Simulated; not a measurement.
A set of 12 reactions (group exchange), with CCSD(T)/CBS values in kJ/mol:

```csv
reaction,ΔE
`NB(N)F` + `CSC(F)[SiH3]` → `NB(F)[SiH3]` + `CSC(N)F`,123.9
`N#[C][GaH][F]` + CH₃SH → `[F][GaH][CH2]S` + `C#N`,40.3
`[CH3][Ga]([CH3])[C]#N` + `CC(C)BCl` → `[CH3][Ga]([CH3])[BH]Cl` + `CC(C)C#N`,87.5
`N#CCCO` + `C[SiH3]` → `OCCC[SiH3]` + `C#N`,38.9
`C[O][Al]([OH])[SiH3]` + `[SnH4]` → `[OH][Al]([SiH3])[SnH3]` + CH₃OH,89.3
`C[NH][Al]([OH])[SH]` + `CC` → `C[CH2][Al]([OH])[SH]` + CH₃NH₂,95.7
`CCCC(=O)O` + `C[SiH3]` → `C[SiH2]C(=O)O` + `CCC`,-2.5
`CB[SiH2][SiH2]Cl` + `CCCF` → `CCC(C)F` + `B[SiH2][SiH2]Cl`,43.6
`[CH3][Al]([OH])[Br]` + `CCC` → `C[CH](C)[Al]([CH3])[Br]` + H₂O,159.3
`NC([SiH3])S` + `BN` → `NBC(N)S` + SiH₄,-4.6
`NCB(O)[SeH]` + `[CH3][AlH][OH]` → `[CH3][Al]([OH])[SeH]` + `NCBO`,-83.8
`N[SiH](Cl)BF` + `N[SiH2]F` → `N[Si@H](Cl)[Si@@H](N)F` + `BF`,-17.5
```

Gas-phase electronic energies from the program, PBE0-D4/def2-TZVP geometries. CBS: MP2 limit from def2 TZ/QZ plus the TZ coupled-cluster correction, frozen cores. This one scheme is used for every species. DFT in def2-TZVPP. B3LYP here is the variant with VWN-RPA as its local correlation; programs differ in this. Elements past krypton have def2 core potentials. For Br, Ga, Se, Sn outer-core shells are correlated without core-valence functions, which leaves a few kJ/mol of doubt a bond. Scalar relativity is left out up to krypton. Each species was taken in one conformer, which may not be the lowest. Close contacts that the SMILES don't draw, and that count in the energies: S···Ga 2.77 Å in `[F][GaH][CH2]S`; Cl···B 2.28 Å in `B[SiH2][SiH2]Cl`.

Problem. Give the mean, mean absolute and largest difference (level minus CCSD(T)/CBS, kJ/mol) for: PBE-D4, PBE0-D4, B3LYP-D4, ωB97X-V, ωB97M-V, B2PLYP, PBE, PBE0, MP2/def2-TZVPP, CCSD(T)/def2-TZVPP, HF/def2-QZVPP, MP2/def2-QZVPP, MP2/CBS(def2), CCSD/CBS(def2). (Estimate.)

Solution. Computed: 
```tsv
level	mean	mean absolute	largest
PBE-D4	-5.2	7.9	-15.7
PBE0-D4	-2.5	4.6	9.9
B3LYP-D4	1.8	4.7	8.4
ωB97X-V	1.9	3.7	9.3
ωB97M-V	1.6	2.8	9.6
B2PLYP	4.2	5.4	13.9
PBE	-3.6	7.4	-16.9
PBE0	-1.1	5.1	15.4
MP2/def2-TZVPP	2.9	3.6	10.0
CCSD(T)/def2-TZVPP	1.8	3.1	8.0
HF/def2-QZVPP	13.8	15.0	32.1
MP2/def2-QZVPP	2.1	2.8	6.6
MP2/CBS(def2)	1.2	2.3	8.1
CCSD/CBS(def2)	1.8	2.1	5.6
```

The largest T1 diagnostic in the set is 0.015, for `C[SiH2]C(=O)O` (customary mark 0.02).

CCSD(T)/CBS is a level of theory with its own doubt, and the functionals carry their triple-zeta basis error, so these figures describe this set and don't rank the functionals.

Wall times of runs on species here (3 to 16 atoms): PBE-D4/def2-TZVPP single point (45 runs), 0.25 to 7 s each on 2 to 4 threads, plus one NVIDIA H100 GPU for 4 of the runs; B97M-V/def2-TZVPP single point (36 runs), 0.55 to 33 s each on 2 to 4 threads, plus one NVIDIA H100 GPU for 2 of the runs; PBE0-D4/def2-TZVP relaxation (45 runs), 0.8 s to 3.3 min each on 2 to 4 threads, plus one NVIDIA H100 GPU for 5 of the runs; PBE0-D4/def2-TZVP vibrational analysis (36 runs), 0.8 s to 10 min each on 2 to 4 threads, plus one NVIDIA H100 GPU for 3 of the runs. They ran on various AMD EPYC, Arm Neoverse and Intel Xeon processors (where recorded). Some hosts and some GPUs were shared, so the times are rough. The program was a development build.
